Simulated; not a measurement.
Compare A (`BC(C)CO`) with its isomer B (`BOC(C)C`).

Calculated with an electronic-structure code (gas phase, PBE0-D4/def2-TZVP geometries, no zero-point term in ΔE). CBS: MP2 limit from def2 TZ/QZ plus the TZ coupled-cluster correction, frozen cores. DFT in def2-TZVPP. B3LYP here is the variant with VWN-RPA as its local correlation; programs differ in this. Each species was taken in one conformer, which may not be the lowest. Close contacts that the SMILES don't draw, and that count in the energies: O···B 1.76 Å in `BC(C)CO`.

Task: Which isomer does CCSD(T)/CBS put lower? Give the gap. (Estimate.)

Result: Computed: B, by 166.9 kJ/mol.

Task: Give E(B) − E(A) in kJ/mol with HF/def2-TZVPP, CCSD(T)/def2-TZVPP, CCSD/def2-TZVPP, MP2/def2-TZVPP, B3LYP-D4, PBE0-D4, B2PLYP. (Estimate.)

Result: the program gave: HF/def2-TZVPP -198.3, CCSD(T)/def2-TZVPP -164.8, CCSD/def2-TZVPP -168.2, MP2/def2-TZVPP -163.3, B3LYP-D4 -175.6, PBE0-D4 -156.9, B2PLYP -174.7. None reverses the order clearly.

Largest T1 diagnostic: 0.012.

In def2-TZVPP, CCSD(T) changes the Hartree–Fock value by +33.4 kJ/mol (the triples alone add +3.4 kJ/mol) and MP2 changes it by +35.0 kJ/mol.

Wall-clock times of runs on species here (14 atoms): PBE0-D4/def2-TZVPP single point (2 runs), 2.9 to 3.3 s each; CCSD(T)/def2-TZVPP single point (2 runs), 3.6 to 4.2 min each. They ran on 4 threads of Arm Neoverse V2 (where recorded). Some hosts were shared with other jobs. The program was a development build.
